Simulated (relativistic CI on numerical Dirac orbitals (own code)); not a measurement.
Calculated levels, Bh⁸⁴⁺

Calculated at this level of theory: Dirac-Coulomb-Breit CI, orbitals from a KLI potential per configuration, a model potential for QED, unscaled Slater integrals (own radial code, finite nucleus).

Configuration list (outside the closed core [Ne]): 3s²3p⁶3d⁵, 3s²3p⁵3d⁶, 3s²3p⁴3d⁷, 3s3p⁶3d⁶, 3p⁶3d⁷, 3s3p⁵3d⁷, 3s²3p⁶3d⁴4s, 3s²3p⁶3d⁴4p, 3s²3p⁴3d⁶4s, 3s²3p⁵3d⁵4s, 3s²3p⁶3d⁴4f, 3s²3p⁶3d³4s², 3s²3p⁶3d⁴5s, 3p⁶3d⁶4s, 3p⁶3d⁵4s². Levels of other configurations are missing.

The lowest level is 3s²3p⁶3d⁵ ²D5/2, with 29 % of that term; Hund's rules for 3s²3p⁶3d⁵ give ⁶S with J = 5/2, of which the calculation keeps J, while another term leads.

| No. | Configuration | Term | J | E (eV) | % | Next component (%) | Lifetime (s) |
| --- | --- | --- | --- | --- | --- | --- | --- |
| 1 | 3s²3p⁶3d⁵ | ²D | 5/2 | 0.00 | 29 | 21 ²F |  |
| 2 | 3s²3p⁶3d⁵ | ⁶S | 5/2 | 382.25 | 27 | 26 ⁴P | 1.27e-09 |
| 3 | 3s²3p⁶3d⁵ | ²H | 11/2 | 396.89 | 48 | 26 ⁴G |  |
| 4 | 3s²3p⁶3d⁵ | ⁴G | 7/2 | 398.02 | 28 | 28 ²F | 3.13e-09 |
| 5 | 3s²3p⁶3d⁵ | ⁴D | 3/2 | 403.47 | 36 | 25 ⁴P | 1.50e-09 |
| 6 | 3s²3p⁶3d⁵ | ²G | 9/2 | 409.03 | 39 | 23 ⁴F | 4.14e-06 |
| 7 | 3s²3p⁶3d⁵ | ²D | 5/2 | 417.24 | 44 | 22 ²F | 2.15e-07 |
| 8 | 3s²3p⁶3d⁵ | ²G | 7/2 | 423.52 | 38 | 38 ²F | 4.58e-08 |
| 9 | 3s²3p⁶3d⁵ | ²S | 1/2 | 428.62 | 38 | 29 ⁴P | 1.13e-06 |
| 10 | 3s²3p⁶3d⁵ | ²D | 3/2 | 458.23 | 69 | 13 ⁴F | 3.84e-08 |
| 11 | 3s²3p⁶3d⁵ | ⁶S | 5/2 | 779.19 | 41 | 26 ⁴G | 7.23e-10 |
| 12 | 3s²3p⁶3d⁵ | ⁴G | 11/2 | 790.18 | 52 | 48 ²I | 1.83e-09 |
| 13 | 3s²3p⁶3d⁵ | ⁴D | 7/2 | 792.88 | 53 | 43 ⁴G | 1.23e-09 |
| 14 | 3s²3p⁶3d⁵ | ⁴G | 9/2 | 794.60 | 66 | 33 ²G | 1.83e-09 |
| 15 | 3s²3p⁶3d⁵ | ²I | 13/2 | 795.50 | 100 |  | 9.83e-09 |
| 16 | 3s²3p⁶3d⁵ | ⁴D | 1/2 | 807.57 | 80 | 20 ²S | 9.67e-10 |
| 17 | 3s²3p⁶3d⁵ | ⁴P | 3/2 | 808.41 | 54 | 36 ⁴F | 8.17e-10 |
| 18 | 3s²3p⁶3d⁵ | ²F | 5/2 | 808.48 | 43 | 34 ⁴D | 1.38e-09 |
| 19 | 3s²3p⁶3d⁵ | ²H | 9/2 | 815.41 | 54 | 46 ⁴F | 1.36e-09 |
| 20 | 3s²3p⁶3d⁵ | ²G | 7/2 | 819.06 | 61 | 35 ²F | 3.90e-09 |
| 21 | 3s²3p⁶3d⁵ | ²D | 3/2 | 823.58 | 80 | 19 ⁴D | 3.12e-09 |
| 22 | 3s²3p⁶3d⁵ | ⁴F | 5/2 | 825.82 | 66 | 27 ²D | 1.16e-09 |
| 23 | 3s²3p⁶3d⁵ | ²G | 7/2 | 834.34 | 50 | 30 ²F | 2.62e-09 |
| 24 | 3s²3p⁶3d⁵ | ⁴P | 1/2 | 836.34 | 52 | 46 ²P | 1.78e-09 |
| 25 | 3s²3p⁶3d⁵ | ²G | 9/2 | 849.08 | 82 | 10 ⁴F | 4.72e-09 |
| 26 | 3s²3p⁶3d⁵ | ²P | 3/2 | 876.40 | 74 | 23 ²D | 4.72e-09 |
| 27 | 3s²3p⁶3d⁵ | ²D | 5/2 | 884.37 | 84 | 9 ²F | 3.40e-09 |
| 28 | 3p⁵3d⁶(3F) | ⁴G° | 11/2 | 903.88 | 44 | 24 ⁶F° | 1.55e-11 |
| 29 | 3p⁵3d⁶(1D) | ²D° | 5/2 | 918.67 | 32 | 22 ⁴P° | 1.26e-11 |
| 30 | 3p⁵3d⁶(3F) | ⁴F° | 9/2 | 920.74 | 39 | 27 ²G° | 1.44e-11 |
| 31 | 3p⁵3d⁶(3P) | ⁴D° | 7/2 | 927.79 | 37 | 27 ²F° | 1.04e-12 |
| 32 | 3p⁵3d⁶(1D) | ²P° | 1/2 | 939.23 | 43 | 21 ⁴D° | 1.43e-11 |
| 33 | 3p⁵3d⁶(3F) | ⁴D° | 7/2 | 961.19 | 30 | 30 ²F° | 3.31e-13 |
| 34 | 3p⁵3d⁶(1S) | ²P° | 3/2 | 975.37 | 37 | 18 ⁴D° | 4.23e-12 |
| 35 | 3p⁵3d⁶(3F) | ²D° | 5/2 | 994.41 | 29 | 22 ²F° | 9.73e-14 |
| 36 | 3p⁵3d⁶(1S) | ²P° | 3/2 | 996.11 | 28 | 24 ²D° | 1.15e-13 |
| 37 | 3s²3p⁶3d⁵ | ⁴P | 5/2 | 1194.18 | 31 | 24 ²F | 5.48e-10 |
| 38 | 3s²3p⁶3d⁵ | ²H | 11/2 | 1207.68 | 51 | 27 ²I | 1.06e-09 |
| 39 | 3s²3p⁶3d⁵ | ²F | 7/2 | 1208.70 | 28 | 25 ⁴G | 7.81e-10 |
| 40 | 3s²3p⁶3d⁵ | ⁴D | 3/2 | 1214.80 | 34 | 25 ²D | 6.27e-10 |
| 41 | 3s²3p⁶3d⁵ | ²G | 9/2 | 1220.58 | 45 | 21 ⁴F | 1.09e-09 |
| 42 | 3s²3p⁶3d⁵ | ²D | 5/2 | 1229.14 | 51 | 23 ²F | 1.05e-09 |
| 43 | 3s²3p⁶3d⁵ | ²G | 7/2 | 1235.10 | 44 | 37 ²F | 1.07e-09 |
| 44 | 3s²3p⁶3d⁵ | ²S | 1/2 | 1244.35 | 40 | 33 ²P | 1.08e-09 |
| 45 | 3s²3p⁶3d⁵ | ²D | 3/2 | 1272.81 | 72 | 14 ²P | 9.81e-10 |
| 46 | 3p⁵3d⁶(5D) | ⁶F° | 11/2 | 1294.89 | 46 | 20 ²H° | 1.07e-11 |
| 47 | 3p⁵3d⁶(5D) | ⁶F° | 9/2 | 1298.94 | 36 | 19 ⁴F° | 5.33e-12 |
| 48 | 3p⁵3d⁶(3G) | ⁴H° | 13/2 | 1300.02 | 66 | 23 ⁴I° | 4.94e-12 |
| 49 | 3p⁵3d⁶(3H) | ⁴I° | 15/2 | 1310.52 | 64 | 36 ²K° | 3.15e-11 |
| 50 | 3p⁵3d⁶(3P) | ⁴P° | 5/2 | 1312.21 | 24 | 18 ²F° | 2.39e-12 |
| 51 | 3p⁵3d⁶(3F) | ²D° | 3/2 | 1312.58 | 31 | 26 ⁴F° | 2.81e-12 |
| 52 | 3p⁵3d⁶(3F) | ⁴F° | 7/2 | 1312.96 | 32 | 19 ⁶D° | 7.84e-13 |
| 53 | 3p⁵3d⁶(5D) | ⁶D° | 9/2 | 1314.95 | 23 | 21 ⁴F° | 7.34e-13 |
| 54 | 3p⁵3d⁶(3G) | ²F° | 7/2 | 1318.29 | 35 | 18 ⁴D° | 1.68e-12 |
| 55 | 3p⁵3d⁶(3H) | ²I° | 13/2 | 1324.18 | 46 | 43 ⁴H° | 7.99e-13 |
| 56 | 3p⁵3d⁶(3G) | ⁴G° | 11/2 | 1327.41 | 41 | 25 ⁴H° | 6.88e-13 |
| 57 | 3p⁵3d⁶(3D) | ⁴P° | 1/2 | 1328.04 | 35 | 25 ⁴D° | 4.43e-12 |
| 58 | 3p⁵3d⁶(1F) | ²G° | 9/2 | 1329.23 | 33 | 28 ⁴F° | 1.84e-12 |
| 59 | 3p⁵3d⁶(3D) | ²P° | 3/2 | 1332.65 | 25 | 25 ⁴D° | 9.57e-13 |
| 60 | 3p⁵3d⁶(3P) | ⁴D° | 7/2 | 1336.48 | 30 | 17 ²F° | 4.59e-12 |
| 61 | 3p⁵3d⁶(3P) | ⁴D° | 5/2 | 1345.43 | 20 | 17 ²F° | 2.67e-13 |
| 62 | 3p⁵3d⁶(3F) | ⁴G° | 9/2 | 1350.88 | 36 | 33 ²G° | 1.59e-12 |
| 63 | 3p⁵3d⁶(1S) | ²P° | 3/2 | 1353.48 | 34 | 26 ⁴D° | 5.89e-13 |
| 64 | 3p⁵3d⁶(5D) | ⁴D° | 5/2 | 1353.71 | 42 | 14 ⁴P° | 4.15e-13 |
| 65 | 3p⁵3d⁶(1G) | ²H° | 11/2 | 1361.50 | 59 | 25 ⁴G° | 1.25e-11 |
| 66 | 3p⁵3d⁶(1F) | ²F° | 7/2 | 1363.26 | 41 | 23 ²G° | 3.24e-13 |
| 67 | 3p⁵3d⁶(1F) | ²F° | 5/2 | 1366.72 | 25 | 21 ²D° | 2.48e-13 |
| 68 | 3p⁵3d⁶(1D) | ²F° | 7/2 | 1367.56 | 25 | 24 ⁴D° | 3.11e-13 |
| 69 | 3p⁵3d⁶(3P) | ²D° | 3/2 | 1370.63 | 41 | 15 ⁴P° | 3.91e-13 |
| 70 | 3p⁵3d⁶(3D) | ⁴P° | 1/2 | 1373.82 | 33 | 27 ⁴D° | 2.13e-13 |

Energies count from the lowest computed level; ° marks odd parity; lifetimes are radiative, by E1, M1, E2, M2 decay to levels of this space only; some are left blank where a channel outside the calculation adds to the decay or the decay crosses a small, uncertain gap. Percentages are summed over parent terms; the parents shown are those of the largest component, closed shells are left out there.

The mean weight of the leading LS term, summed over parents, in these 70 levels is 45 %, and that of the leading jj configuration (from the same eigenvectors) 100 %, so jj coupling describes them better and the LS labels are nominal.

At this charge energies of transitions that change n are usually good to better than 1 %, and those within a shell (Δn = 0) to a few per cent.

LS names give the leading component of a level, which can be under half, so a name can repeat, a term be missing and a line seem to break the LS rules.

Time and hardware: the run behind this took 1.5 s (wall time) on one thread (processor not recorded).
